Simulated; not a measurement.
Consider the cleavage of the Si–Si bond: `NC[SiH]([SiH3])S` + `CS[Si]O` → `CS[Si]O[SiH3]` + `NC[SiH2]S`.

Program: an electronic-structure code. Geometries: PBE0-D4/def2-TZVP. ΔE: electronic, gas phase. CCSD(T)/CBS adds triple-zeta CCSD(T) − MP2 to the extrapolated MP2 energy (def2 sets, frozen cores). This one scheme is used for every species. DFT in def2-TZVPP. B3LYP here is the variant with VWN-RPA as its local correlation; programs differ in this. Each species was taken in one conformer, which may not be the lowest.

`NC[SiH]([SiH3])S`:

```xyz
14

N    -0.717    1.459   -1.860
C    -0.939    0.799   -0.585
Si    0.703    0.234    0.145
Si    0.402   -1.015    2.101
S     1.783   -0.957   -1.288
H    -0.219    0.849   -2.496
H    -1.590    1.718   -2.302
H    -1.367    1.515    0.128
H    -1.630   -0.060   -0.614
H     1.598    1.399    0.369
H    -0.260   -2.305    1.756
H     1.715   -1.308    2.733
H    -0.459   -0.298    3.083
H     0.981   -2.029   -1.169
```

`CS[Si]O`:

Cartesian coordinates in Å:
```
C -0.507 1.047 -1.024
S 0.122 -0.590 -0.563
Si 0.330 -0.310 1.554
O 0.904 -1.787 2.015
H -1.485 0.936 -1.489
H 0.181 1.509 -1.729
H -0.599 1.684 -0.141
H 1.055 -2.490 1.377
```

`CS[Si]O[SiH3]`:

Cartesian coordinates in Å:
```
C 1.374 -0.683 -1.625
S 0.733 0.894 -2.244
Si -0.615 1.695 -0.789
O -0.567 0.539 0.393
Si -1.219 0.214 1.870
H 0.962 -0.898 -0.641
H 2.460 -0.619 -1.567
H 1.095 -1.472 -2.323
H -1.974 -1.060 1.785
H -2.131 1.311 2.286
H -0.118 0.078 2.854
```

`NC[SiH2]S`:

```xyz
11

N    -0.471   -1.754    0.126
C    -0.689   -0.361   -0.245
Si    0.606    0.691    0.622
S     0.534    2.741    0.003
H    -1.213   -2.351   -0.217
H     0.398   -2.102   -0.258
H    -1.664   -0.037    0.132
H    -0.691   -0.155   -1.327
H     1.950    0.109    0.349
H     0.372    0.736    2.085
H     0.870    2.485   -1.272
```

```tsv
level	ΔE (kcal/mol)	difference from CCSD(T)/CBS
PBE-D4	-14.2	6.4
r2SCAN-D4	-18.9	1.7
PBE0-D4	-16.1	4.5
B3LYP-D4	-21.0	-0.4
ωB97X-V	-20.0	0.6
ωB97M-V	-20.9	-0.3
B2PLYP	-22.3	-1.7
PBE	-14.7	5.9
r2SCAN	-19.0	1.6
PBE0	-16.5	4.1
B3LYP	-21.7	-1.1
HF/def2-TZVPP	-28.0	-7.4
MP2/def2-TZVPP	-22.1	-1.5
SCS-MP2/def2-TZVPP	-23.7	-3.1
CCSD/def2-TZVPP	-22.0	-1.4
CCSD(T)/def2-TZVPP	-21.0	-0.4
HF/def2-QZVPP	-28.7	-8.1
MP2/def2-QZVPP	-22.1	-1.5
SCS-MP2/def2-QZVPP	-23.7	-3.1
HF/CBS(def2)	-28.8	-8.2
MP2/CBS(def2)	-21.7	-1.1
CCSD/CBS(def2)	-21.6	-1.0
CCSD(T)/CBS	-20.6	0
```

Largest T1 diagnostic among the species: 0.014.

In def2-TZVPP, CCSD(T) changes the Hartree–Fock value by +7.0 kcal/mol (the triples alone add +1.0 kcal/mol) and MP2 changes it by +6.0 kcal/mol. From PBE to PBE0 (25 % exact exchange), in def2-TZVPP and without D4, ΔE moves by −1.8 kcal/mol. The D4 term adds +0.7 kcal/mol with B3LYP and +0.4 kcal/mol with PBE0; it sums over pairs of atoms, weighted by their polarisabilities, and B3LYP, whose exchange is more repulsive, gets the larger term.

CCSD(T)/CBS has its own doubt, a few kJ/mol and more with outer-core shells, so smaller differences from it don't rank the levels.

Wall times of runs on species here (8 to 14 atoms): PBE-D4/def2-TZVPP single point (4 runs), 2 to 3.2 s each on 2 to 4 threads, plus one NVIDIA H100 GPU for one of the runs; r2SCAN-D4/def2-TZVPP single point (4 runs), 3.4 to 4.2 s each on 2 to 4 threads, plus one NVIDIA H100 GPU for one of the runs; B97M-V/def2-TZVPP single point, 6 s on 4 threads; MP2/def2-QZVPP single point (3 runs), 6.5 to 20 s each on 2 to 4 threads, plus one NVIDIA H100 GPU for one of the runs; PBE0-D4/def2-TZVP relaxation (4 runs), 27 to 48 s each on 2 to 4 threads, plus one NVIDIA H100 GPU for one of the runs; PBE0-D4/def2-TZVP vibrational analysis, 2.1 min on 4 threads. They ran on various AMD EPYC, Arm Neoverse and Intel Xeon processors. The hosts and some GPUs were shared, so the times are rough. The program was a development build.
